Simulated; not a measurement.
One change: `BC(C)(C)Cl` becomes `BC(C)(F)Cl`.

PBE0-D4/def2-TZVP geometries, multiplicity 1.  `BC(C)(C)Cl` holds a close contact that its SMILES doesn't draw: Cl···B 2.09 Å. `BC(C)(F)Cl` holds a close contact that its SMILES doesn't draw: Cl···B 2.08 Å.

```json
{"property": "LUMO energy (PBE/def2-TZVPP) / eV", "`BC(C)(C)Cl`": "-1.47"}
{"property": "size of the dipole moment (B3LYP/def2-TZVPP) / D", "`BC(C)(C)Cl`": "2.24"}
{"property": "HOMO energy (PBE/def2-TZVPP) / eV", "`BC(C)(C)Cl`": "-7.19"}
{"property": "LUMO energy (B3LYP/def2-TZVPP) / eV", "`BC(C)(C)Cl`": "-0.61"}
{"property": "LUMO energy (PBE0/def2-TZVPP) / eV", "`BC(C)(C)Cl`": "-0.35"}
{"property": "size of the dipole moment (PBE/def2-TZVPP) / D", "`BC(C)(C)Cl`": "2.22"}
```

Q: What does the change do to each property? (Estimate.)

A: Computed: 
```csv
property,`BC(C)(F)Cl`,shift
LUMO energy (PBE/def2-TZVPP) / eV,-1.95,-0.48
size of the dipole moment (B3LYP/def2-TZVPP) / D,2.16,-0.08
HOMO energy (PBE/def2-TZVPP) / eV,-7.40,-0.21
LUMO energy (B3LYP/def2-TZVPP) / eV,-1.14,-0.53
LUMO energy (PBE0/def2-TZVPP) / eV,-0.86,-0.51
size of the dipole moment (PBE/def2-TZVPP) / D,2.13,-0.09
```

With PBE0 the HOMO falls by 0.36 eV and the LUMO falls by 0.51 eV, so the gap narrows by about 0.15 eV. PBE moves the HOMO by -0.21 eV and ωB97M-V by -0.41 eV. Dipoles are sizes alone; their direction can turn.

B3LYP here is the variant with VWN-RPA as its local correlation; programs differ in this.

Positive LUMOs are unbound, so they and the gaps depend on the basis.

Wall-clock times of runs on species here (10 to 13 atoms): PBE0-D4/def2-TZVPP single point (2 runs), 2.4 to 3.3 s each; B97M-V/def2-TZVPP single point, 7 s; wB97M-V/def2-TZVPP single point (2 runs), 9.5 to 13 s each; PBE0-D4/def2-TZVP relaxation (2 runs), 29 to 31 s each; PBE0-D4/def2-TZVP vibrational analysis, 2.3 min. They ran on 4 threads of Arm Neoverse V1 or Arm Neoverse V2 (where recorded). Some hosts were shared, so the times are rough. The program was a development build.
